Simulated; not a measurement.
Consider the redistribution: `CN([SiH3])[SiH2]O` + `OC([SiH3])Cl` → `O[SiH2]C(O)Cl` + `CN([SiH3])[SiH3]`.

Program: an electronic-structure code. Geometries: PBE0-D4/def2-TZVP. ΔE: electronic, gas phase. CBS: MP2 limit from def2 TZ/QZ plus the TZ coupled-cluster correction, frozen cores. Functionals use def2-TZVPP. B3LYP here is the variant with VWN-RPA as its local correlation; programs differ in this. One conformer a species, not always the lowest.

```
          level  ΔE (kJ/mol)  difference from CCSD(T)/CBS
        PBE0-D4          9.7                         -0.4
       B3LYP-D4          8.8                         -1.3
        ωB97X-V          9.4                         -0.7
         r2SCAN          8.6                         -1.5
           PBE0         10.0                         -0.1
          B3LYP          9.5                         -0.6
  HF/def2-TZVPP          7.0                         -3.1
CCSD/def2-TZVPP         10.2                          0.1
  HF/def2-QZVPP          7.1                         -3.0
 CCSD/CBS(def2)          9.7                         -0.4
    CCSD(T)/CBS         10.1                            0
```

Largest T1 diagnostic among the species: 0.011.

In def2-TZVPP, CCSD(T) changes the Hartree–Fock value by +3.5 kJ/mol (the triples alone add +0.4 kJ/mol) and MP2 changes it by +3.3 kJ/mol.

CCSD(T)/CBS has its own doubt, a few kJ/mol and more with outer-core shells, so smaller differences from it don't rank the levels.

Wall-clock times of runs on species here (9 to 14 atoms): PBE0-D4/def2-TZVPP single point (4 runs), 3.1 to 10 s each on 2 to 4 threads, plus one NVIDIA H100 GPU for one of the runs; PBE0-D4/def2-TZVP vibrational analysis (3 runs), 2.4 to 2.6 min each on 2 to 4 threads. They ran on various AMD EPYC, Arm Neoverse and Intel Xeon processors. The hosts and some GPUs were shared, so the times are rough. The program was a development build.
